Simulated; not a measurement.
Values are calculated unless marked as measured or tabulated.
Species: At LXIX. Configuration: [Ne] 3s2 3p5.

Level of theory: scalar-relativistic Kohn-Sham, PBE, spin-unpolarised, spherical densities, point nucleus (a radial shooting solver on a logarithmic mesh with Libxc functionals).

Energy parts (eV):
part                       energy
total                  -473996.86
kinetic                 560128.82
electron-nucleus      -1073251.44
Hartree                  44700.30
exchange-correlation     -5574.55

Orbitals (lengths in bohr, moments of r in powers of bohr; r(90%) holds 90 % of the orbital's charge):
orbital  occ.  eigenvalue (eV)  r(90%)       <r^4>      <r>  <1/r>
1s          2        -101653.8  0.0281   2.942e-07  0.01527  107.4
2s          2        -22928.76  0.0990  0.00004001  0.06372  25.48
2p          6        -20348.61  0.0948  0.00003356  0.05817  22.05
3s          2        -9060.896   0.227    0.001122   0.1556  10.11
3p          5        -8312.267   0.230    0.001182   0.1553  9.133

The highest occupied level is 3p at -8312.3 eV. Summed over all electrons, <r^2> = 0.2298 bohr^2, which gives a Langevin (diamagnetic) susceptibility term of -0.182 x 10^-6 cm^3/mol. The density falls to 0.001 e/bohr^3 at r = 0.50 bohr. For comparison, the ionisation energy in NIST's Atomic Spectra Database is 8180 eV (theoretical). In exact Kohn-Sham theory the highest level is minus the ionisation energy, but local and semilocal functionals leave it too shallow, through self-interaction and a potential that decays too fast; potentials with the right tail come closer.

Beside tabulated values, note that spin-unpolarised runs miss the spin-polarisation part of the exchange energy of open shells, and scalar-relativistic runs lack spin-orbit coupling.

Time and hardware: the calculation behind this took 0.07 s on one thread (processor not recorded).
